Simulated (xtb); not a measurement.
xtb input:

```bash
xtb mol.xyz --gfn 2 --sp --chrg 0 --uhf 0
```
mol.xyz:
```
18

C      2.76109229    -0.22450015    -0.04210600
C      1.43390931     0.09403131    -0.74031654
C      0.53629839     0.94397276     0.10783831
C     -0.64509923     0.61690295     0.62738137
C     -1.39360773    -0.67220471     0.46797938
C     -2.71145324    -0.48763031    -0.29332900
H      2.59001268    -0.80238911     0.86786105
H      3.42116469    -0.80004356    -0.69395632
H      3.28431216     0.69152826     0.24107636
H      1.64570166     0.62716612    -1.67364831
H      0.93734558    -0.83490937    -1.02355781
H      0.92511536     1.93505301     0.32973650
H     -1.15534438     1.36785234     1.22603184
H     -1.61434888    -1.07695848     1.46178250
H     -0.78024745    -1.41884764    -0.03802993
H     -3.34978795     0.24779879     0.20137510
H     -2.52476558    -0.13365703    -1.30876710
H     -3.26599662    -1.42602441    -0.35458903
```

Question: What final total energy does it print?

Answer: -18.93739 Eh (GFN2-xTB).
